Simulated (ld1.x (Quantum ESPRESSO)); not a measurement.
## Configuration tests for N (ultrasoft)

N, ultrasoft, made with ld1.x (Quantum ESPRESSO) 7.5 (PBE, fully relativistic). Core [He], reference 2s2 2p2 (charge +1). Waves: 2s (bound): rcut 0.95, rcutus 1.00 bohr; 2s channel at 1.65 Ry: rcut 0.95, rcutus 1.00 bohr; 2p (bound): rcut 2.05, rcutus 2.50 bohr; 2p channel at -0.85 Ry: rcut 2.05, rcutus 2.50 bohr; 3d channel at 0.2 Ry: rcut 1.90, rcutus 2.40 bohr. Local part: all-electron potential smoothed inside 2.00 bohr (lloc = -1). Core correction: a·sin(br)/r model core inside 0.75 bohr. Augmentation charge: PSQ, radius 0.80 bohr.

Open shells are filled in proportion to 2j + 1 (rel_dist='average').

Energies are relative to the spin-unpolarised reference configuration 2s2 2p2; without spin polarisation the order of configurations can differ from experiment. Not all tests gave a result: 3 of 7 tests not solved or not reliable. Left out of the table: 2s2 2p3 (solver errors, printed error -232 eV); 2s1 2p4 (solver errors, printed error -217 eV); 2s0 2p5 (solver errors, printed error -201 eV).

```json
{"valence configuration": "2s2 2p1", "charge": "+2", "ΔE all-electron (eV)": "28.854", "error AE − PS (meV)": "-13"}
{"valence configuration": "2s2 2p0", "charge": "+3", "ΔE all-electron (eV)": "75.936", "error AE − PS (meV)": "+131"}
{"valence configuration": "2s1 2p3", "charge": "+1", "ΔE all-electron (eV)": "11.781", "error AE − PS (meV)": "+8.8"}
{"valence configuration": "2s1 2p0", "charge": "+4", "ΔE all-electron (eV)": "153.755", "error AE − PS (meV)": "+292"}
```

Levels in the configuration 2s2 2p1:

```
   level  all-electron (eV)  pseudo (eV)
2s j=1/2            -49.159      -49.205
2p j=1/2            -37.531      -37.531
2p j=3/2            -37.501      -37.502
```

Timing: the run behind this took 1.2 s (wall time) on one thread (processor not recorded).
